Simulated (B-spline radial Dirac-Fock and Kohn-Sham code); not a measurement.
Internal conversion coefficients of Es at 500 keV

Z = 99 (einsteinium), transition energy 500 keV. Calculated with a B-spline atomic structure program, using a Dirac-Hartree-Slater potential of the neutral atom with a Latter tail (no hole, which puts coefficients of high multipoles low close above an edge), finite nucleus with surface currents. Subshells that would emit electrons below 1 keV are left out.

Input file task.json (cfg lists n, l and occupation; rrms is the nuclear radius in fm):

```json
{"items": [{
  "Z": 99,
  "q": 0,
  "cfg": [[1, 0, 2], [2, 0, 2], [2, 1, 6], [3, 0, 2], [3, 1, 6], [3, 2, 10], [4, 0, 2], [4, 1, 6], [4, 2, 10], [4, 3, 14], [5, 0, 2], [5, 1, 6], [5, 2, 10], [5, 3, 11], [6, 0, 2], [6, 1, 6], [7, 0, 2]],
  "A": 252,
  "rrms": 5.8505,
  "do": "conversion",
  "gamma": [500],
  "edges": {"K": 139099.42, "L1": 26822.28, "L2": 26007.95, "L3": 20407.86, "M1": 6953.41, "M2": 6565.54, "M3": 5246.7, "M4": 4625.04, "M5": 4368.54, "N1": 1856.54, "N2": 1674.0, "N3": 1315.6, "N4": 1023.62, "N5": 959.2, "N6": 573.07, "N7": 555.11, "O1": 428.42, "O2": 352.58, "O3": 259.87, "O4": 147.65, "O5": 133.77, "P1": 62.3}
}]}
```

Run with: `python xray2_run.py task.json out`

```csv
subshell,electron energy (keV),E3,E5,M3,M4,M5
K,360.90,0.0914,0.437,1.47,2.69,4.95
L1,473.18,0.0348,0.419,0.503,1.30,3.38
L2,473.99,0.0992,1.82,0.125,0.408,1.29
L3,479.59,0.0148,0.230,0.0935,0.576,2.82
M1,493.05,0.00964,0.131,0.135,0.366,1.01
M2,493.43,0.0283,0.553,0.0365,0.123,0.399
M3,494.75,0.00447,0.0723,0.0294,0.189,0.960
M4,495.37,9.13e-05,0.0187,0.000593,0.00483,0.0305
M5,495.63,6.15e-05,0.00517,8.63e-05,0.00213,0.0238
total,,0.299,3.98,2.48,5.92,15.8
```

Q: For a pure M5 transition, what fraction of decays emits a photon?

A: 1/(1 + α) = 0.0595 with the total α = 15.8; the total includes the outer subshells that are not listed.
